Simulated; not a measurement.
`[CH3][Sn]([OH])([F])[Cl]` + HCl → `[CH3][Sn]([OH])([Cl])[Cl]` + H–F at 700 K and 1 bar (ligand exchange at the Sn–F bond).

Computed with an electronic-structure code on PBE0-D4/def2-TZVP structures; ΔE is electronic, products minus reactants. CBS: MP2 limit from def2 TZ/QZ plus the TZ coupled-cluster correction, frozen cores. This one scheme is used for every species. def2 core potentials past Kr. For Sn outer-core shells are correlated without core-valence functions, which leaves a few kJ/mol of doubt a bond. One conformer a species, not always the lowest.

```
                    species  CCSD(T)/CBS energy (Eh)  H − E (kJ/mol)  S (J/(mol·K))
 `[CH3][Sn]([OH])([F])[Cl]`               -889.34819           219.4          515.5
                        HCl               -460.38127            38.4          211.8
`[CH3][Sn]([OH])([Cl])[Cl]`              -1249.34724           218.7          526.7
                        H–F               -100.39570            45.2          198.5
```

H − E and S are ideal-gas, rigid-rotor, harmonic terms from PBE0-D4/def2-TZVP, for one conformer and one mirror image of each species. 1 Eh = 2625.50 kJ/mol, R = 8.31446 J/(mol·K).

Task: By hand: ΔE, ΔH, ΔS and ΔG.

Result: ΔE = (-1249.34724) + (-100.39570) − (-889.34819) − (-460.38127) = -0.01348 Eh = -35.4 kJ/mol. Δ(H − E) = 218.7 + 45.2 − 219.4 − 38.4 = 6.1, so ΔH = -29.3 kJ/mol. ΔS = 526.7 + 198.5 − 515.5 − 211.8 = -2.1 J/(mol·K). ΔG = -29.3 − 700 × (-2.1)/1000 = -27.8 kJ/mol.

Task: By hand: the equilibrium constant, and the temperature at which ΔG would vanish if ΔH and ΔS stayed fixed.

Result: log₁₀ K = −ΔG/(RT ln 10) = 2.1. ΔG = 0 at ΔH/ΔS = 13952 K, far beyond where these terms or the molecules hold.

The number of gas molecules stays the same, so ΔS is small and ΔH decides. A doubt of 5 kJ/mol in ΔE shifts log₁₀ K by 0.4 here. Other conformers and mirror images would add mixing entropy, several J/(mol·K) or more a flexible species. Modes under 60 cm⁻¹, often nearly free rotors, make the harmonic entropy too high. These are equilibria of isolated gas molecules and say nothing of rates. Largest T1 diagnostic: 0.013 (customary marks: 0.02 for closed shells, 0.045 for open ones).

Wall-clock times of runs on species here (2 to 9 atoms): PBE0-D4/def2-TZVP relaxation (4 runs), 0.65 s to 1.7 min each; PBE0-D4/def2-TZVP vibrational analysis (4 runs), 1.2 s to 2.9 min each. They ran on 2 to 4 threads of Arm Neoverse V2 (where recorded). Some hosts were shared, and the program was a development build.
